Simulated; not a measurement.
Correlation energies from several functionals, in hartree. Species: Tb4+ [Xe] 4f7; Ac2+ [Rn] 7s1; Bh [Rn] 5f14 6d5 7s2; Sb4+ [Kr] 4d10 5s1; Kr3+ [Ar] 3d10 4s2 4p3. Method: non-relativistic Kohn-Sham, PBE, spin-polarised, spherical densities, point nucleus; computed with a radial shooting solver on a logarithmic mesh with Libxc functionals. Every spin shell is full or empty, so the densities are truly spherical. Functionals are evaluated on that one density, not self-consistently.

| functional | Tb4+ | Ac2+ | Bh | Sb4+ | Kr3+ |
|---|---|---|---|---|---|
| PW92 | -6.2281 | -9.2125 | -11.543 | -4.6719 | -3.0856 |
| Wigner | -3.2331 | -4.6895 | -5.7123 | -2.5232 | -1.6971 |
| Chachiyo | -6.1462 | -9.1163 | -11.424 | -4.6129 | -3.0401 |
| PBEsol | -3.9917 | -6.0819 | -7.7625 | -2.9291 | -1.8655 |
| P86 | -4.0029 | -6.1158 | -7.8097 | -2.9328 | -1.8552 |
| AM05 | -5.8395 | -8.6955 | -10.947 | -4.3580 | -2.8541 |
| TPSS | -3.5471 | -5.4339 | -6.9725 | -2.5925 | -1.6322 |
| SCAN | -3.5685 | -5.4759 | -7.0509 | -2.5742 | -1.6334 |
| r2SCAN | -3.5859 | -5.4966 | -7.0528 | -2.5881 | -1.6469 |

Cost: 5 timed runs behind this needed 0.13 to 0.26 s of wall time each (median 0.19 s), on one thread (processor not recorded).
